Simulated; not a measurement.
All-electron atom: Cm1.5+ in [Rn] 5f7.5 7s1 (fractional occupations, a model configuration). All-electron calculation, scalar-relativistic Kohn-Sham, SCAN, spin-unpolarised, spherical densities, finite nucleus; meta-GGA in the generalised Kohn-Sham scheme; Fermi nuclear charge, rms radius 5.8153 fm. Program: a radial shooting solver on a logarithmic mesh with Libxc functionals.

Unscreened Slater integrals over Kohn-Sham orbitals (eV).

F0(7s,7s): 7.1324
F0(7s,5f): 8.9914
G3(7s,5f): 0.60325
F0(7s,6p): 8.6831
G1(7s,6p): 0.95569
F0(7s,6s): 8.9171
G0(7s,6s): 0.39119
F0(5f,5f): 20.054
F2(5f,5f): 9.8164
F4(5f,5f): 6.3592
F6(5f,5f): 4.6506
F0(5f,6p): 16.206
F2(5f,6p): 7.2201
G2(5f,6p): 4.9327
G4(5f,6p): 3.5970
F0(5f,6s): 18.747
G3(5f,6s): 5.9840
F0(6p,6p): 14.469
F2(6p,6p): 7.9066
F0(6p,6s): 15.888
G1(6p,6s): 9.7969
F0(6s,6s): 18.043

Derived for the open shells (J is the average intra-shell exchange parameter used in DFT+U). 5f: F4/F2 = 0.648, F6/F2 = 0.474, J = (286 F2 + 195 F4 + 250 F6)/6435 = 0.8097 eV.

Timing: the calculation behind this needed 0.68 s on one thread (processor not recorded).
